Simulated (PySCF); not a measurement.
# Spinor energies of Sg⁷⁵⁺ (seaborgium, charge +75)

Start: [Ar] 3d10 4s2 4p1; 4p3/2 filled at m_j = +3/2. Calculated with PySCF 2.14 in an even-tempered Gaussian basis (15 s from 16 bohr⁻², ratio 2.8; 14 p from 21 bohr⁻², ratio 2.8; 8 d from 38 bohr⁻², ratio 2.8; 4 f from 84 bohr⁻², ratio 3): generalised Hartree-Fock with the X2C-1e Hamiltonian and a Gaussian nucleus; one run each with spin-orbit coupling (SO) screened by Boettger's factors, then bare. This is a chosen level, not necessarily the ground level.

| spinor shell | electrons | ε, screened SO (eV) | ε, bare SO (eV) | weight of nominal j (bare SO) | rms radius, bare SO (bohr) |
| --- | --- | --- | --- | --- | --- |
| 1s1/2 | 2 | -171139.9 | -171130.1 | 1.000 | 0.0120 |
| 2s1/2 | 2 | -38294.0 | -38291.0 | 1.000 | 0.0490 |
| 2p1/2 | 2 | -37291.4 | -37469.5 | 1.000 | 0.0402 |
| 2p3/2 | 4 | -29307.6 | -29274.1 | 1.000 | 0.0520 |
| 3s1/2 | 2 | -13779.4 | -13778.6 | 1.000 | 0.125 |
| 3p1/2 | 2 | -13334.2 | -13377.1 | 1.000 | 0.117 |
| 3p3/2 | 4 | -11330.0 | -11321.4 | 1.000 | 0.138 |
| 3d3/2 | 4 | -10697.5 | -10722.7 | 1.000 | 0.118 |
| 3d5/2 | 6 | -10324.4 | -10309.8 | 1.000 | 0.123 |
| 4s1/2 | 2 | -6706.8 | -6706.6 | 1.000 | 0.259 |
| 4p3/2 | 1 | -5860.0 | -5856.9 | 1.000 | 0.270 |

```tsv
quantity	screened SO	bare SO
E (hartree)	-35172.29743	-35183.51739
M_J	3/2	3/2
⟨J²⟩	3.750	3.750
⟨L²⟩	2.330	2.348
⟨S²⟩	1.080	1.098
```

Each row is a mean over spinors that exchange with the open shell spreads, by up to 20.720 eV (4s1/2).

Breit and QED terms are absent; they matter most for the inner s and p1/2 levels.

Densities and radii are taken from the X2C orbitals without a picture-change correction, which distorts them close to the nucleus.
